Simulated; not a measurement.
All-electron atom: Th V in [Hg] 5f(5/2: 1, 7/2: 0) 6p(1/2: 2, 3/2: 3) (not the ground configuration). Method: Dirac Kohn-Sham, relativistic LDA (MacDonald-Vosko exchange, VWN5 correlation), spin-unpolarised, spherical densities, finite nucleus; Fermi nuclear charge, rms radius 5.7848 fm; computed with a radial shooting solver on a logarithmic mesh with Libxc functionals.

Unscreened Slater integrals over Kohn-Sham orbitals (cm^-1). Large and small components are both included. Empty in this configuration: 5f7/2.

integral          value
F0(5f5/2,5f5/2)  134850
F2(5f5/2,5f5/2)   67171
F4(5f5/2,5f5/2)   43589
F0(5f5/2,6p3/2)  114870
F2(5f5/2,6p3/2)   53897
G2(5f5/2,6p3/2)   38500
G4(5f5/2,6p3/2)   28248
F0(5f5/2,6p1/2)  123250
G2(5f5/2,6p1/2)   47710
F0(5f5/2,6s1/2)  130750
G3(5f5/2,6s1/2)   45098
F0(5f5/2,5f7/2)  133570
F2(5f5/2,5f7/2)   66521
F4(5f5/2,5f7/2)   43156
G2(5f5/2,5f7/2)   66466
G4(5f5/2,5f7/2)   43127
G6(5f5/2,5f7/2)   31523
F0(6p3/2,6p3/2)  104770
F2(6p3/2,6p3/2)   57779
F0(6p3/2,6p1/2)  109990
G2(6p3/2,6p1/2)   57752
F0(6p3/2,6s1/2)  114270
G1(6p3/2,6s1/2)   69283
F0(6p3/2,5f7/2)  114180
F2(6p3/2,5f7/2)   54101
G2(6p3/2,5f7/2)   39385
G4(6p3/2,5f7/2)   28784
F0(6p1/2,6p1/2)  116550
F0(6p1/2,6s1/2)  122040
G1(6p1/2,6s1/2)   84039
F0(6p1/2,5f7/2)  122380
G4(6p1/2,5f7/2)   34634
F0(6s1/2,6s1/2)  128710
F0(6s1/2,5f7/2)  129680
G3(6s1/2,5f7/2)   45353
F0(5f7/2,5f7/2)  132320
F2(5f7/2,5f7/2)   65921
F4(5f7/2,5f7/2)   42764
F6(5f7/2,5f7/2)   31254

The run behind this took 0.14 s (wall time) on one thread (processor not recorded).
